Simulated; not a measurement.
`COCO` + `BNCO` → `BNC(C)O` + `OCO`  (formal exchange of groups at a C–O bond)

Program: an electronic-structure code. Geometries: PBE0-D4/def2-TZVP. ΔE: electronic, gas phase. CCSD(T)/CBS is the MP2 limit (def2-TZVPP, def2-QZVPP) plus CCSD(T) − MP2 in def2-TZVPP, frozen cores. This one scheme is used for every species. Functionals use def2-TZVPP. B3LYP here is the variant with VWN-RPA as its local correlation; programs differ in this. One conformer a species, not always the lowest.

```csv
level,ΔE (eV)
PBE-D4,-0.60
B3LYP-D4,-0.57
MP2/def2-TZVPP,-0.68
CCSD(T)/def2-TZVPP,-0.63
HF/def2-QZVPP,-0.53
HF/CBS(def2),-0.53
MP2/CBS(def2),-0.71
CCSD/CBS(def2),-0.66
```

Question: What does CCSD(T)/CBS give? (Estimate.)

Answer: Computed: -0.66 eV. The listed levels differ from it by 0.06, 0.09, -0.02, 0.03, 0.13, 0.13, -0.05, 0.00 eV.

Largest T1 diagnostic among the species: 0.012.

In def2-TZVPP, CCSD(T) changes the Hartree–Fock value by −0.10 eV (the triples alone add −0.01 eV) and MP2 changes it by −0.15 eV.

CCSD(T)/CBS has its own doubt, a few kJ/mol and more with outer-core shells, so smaller differences from it don't rank the levels.

Wall-clock times of runs on species here (7 to 13 atoms): PBE-D4/def2-TZVPP single point (4 runs), 1.1 to 2.7 s each on 2 to 4 threads; PBE0-D4/def2-TZVP vibrational analysis, 1.9 min on 2 threads. They ran on various AMD EPYC and Arm Neoverse processors. The hosts were shared, and the program was a development build.
